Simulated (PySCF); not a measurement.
Consider 1-chloro-2-fluoroethene, `F/C=C/Cl` (C2H2ClF). Non-hydrogen atoms are numbered in `[F:1]/[CH:2]=[CH:3]/[Cl:4]`.

Computed at M06-2X/def2-TZVP // PBE0-D3(BJ)/def2-SVP with PySCF (density fitting, grid level 3). Thermal corrections: PBE0-D3(BJ)/def2-SVP frequencies, unscaled, ideal gas at 298.15 K and 1 bar, quasi-RRHO entropy.

(1) Rank these bonds by dissociation enthalpy, weakest first.
A. C3–Cl4
B. C2–H
C. C3–H
D. F1–C2

(2) For F1–C2, what are ΔE (electronic) and ΔG(298 K) of the homolysis?

Results:

(1) A (400 kJ/mol), C (462 kJ/mol), B (472 kJ/mol), D (509 kJ/mol).

(2) ΔE = 522 and ΔG = 466 kJ/mol, beside ΔH = 509 kJ/mol. The radicals are F• and `[CH]=CCl`.

Known limits: spin-orbit coupling is left out of the energies, which matters for open shells on the heavier atoms.

---

Consider silole, `C1=C[SiH2]C=C1` (C4H6Si). Numbering: `[CH:1]1=[CH:2][SiH2:3][CH:4]=[CH:5]1` These are map numbers, not IUPAC locants.

Computed at M06-2X/def2-TZVP // PBE0-D3(BJ)/def2-SVP with PySCF (density fitting, grid level 3). Thermal corrections: PBE0-D3(BJ)/def2-SVP frequencies, unscaled, ideal gas at 298.15 K and 1 bar, quasi-RRHO entropy.

Rank these bonds by dissociation enthalpy, weakest first.
A. Si3–H
B. C1–H
C. C2–H

A (349 kJ/mol), B (451 kJ/mol), C (466 kJ/mol).

For C2–H, what are ΔE (electronic) and ΔG(298 K) of the homolysis?

ΔE = 492 and ΔG = 428 kJ/mol, beside ΔH = 466 kJ/mol. The radicals are `[C]1=CC=C[SiH2]1` and H•.

Note: radicals beside a multiple bond are drawn in one resonance form, and their spin spreads.

---

Consider 2-fluoropropene, `C=C(C)F` (C3H5F). Atom numbers as in the mapped SMILES `[CH2:1]=[C:2]([CH3:3])[F:4]`.

Energies: M06-2X/def2-TZVP (PySCF, density fitting, integration grid level 3) on PBE0-D3(BJ)/def2-SVP structures. Zero-point and thermal terms (298.15 K, 1 bar) come from unscaled PBE0-D3(BJ)/def2-SVP harmonic frequencies, with soft modes damped to free rotors in the entropy.

Rank these bonds by dissociation enthalpy, weakest first.
A. C1–H
B. C3–H
C. C2–F4
D. C2–C3

B (375 kJ/mol), D (445 kJ/mol), A (476 kJ/mol), C (522 kJ/mol).

For C2–C3, what are ΔE (electronic) and ΔG(298 K) of the homolysis?

ΔE = 468 and ΔG = 395 kJ/mol, beside ΔH = 445 kJ/mol. The radicals are `C=[C]F` and CH3•.

Caveats: radicals beside a multiple bond are drawn in one resonance form, and their spin spreads.

Run times: 3 timed runs behind this (inputs of 6 to 11 atoms) took 4.1 to 15 min of wall time each, on one thread of various Arm Neoverse and Intel Xeon processors. The hosts were shared with other jobs, which can slow a run.
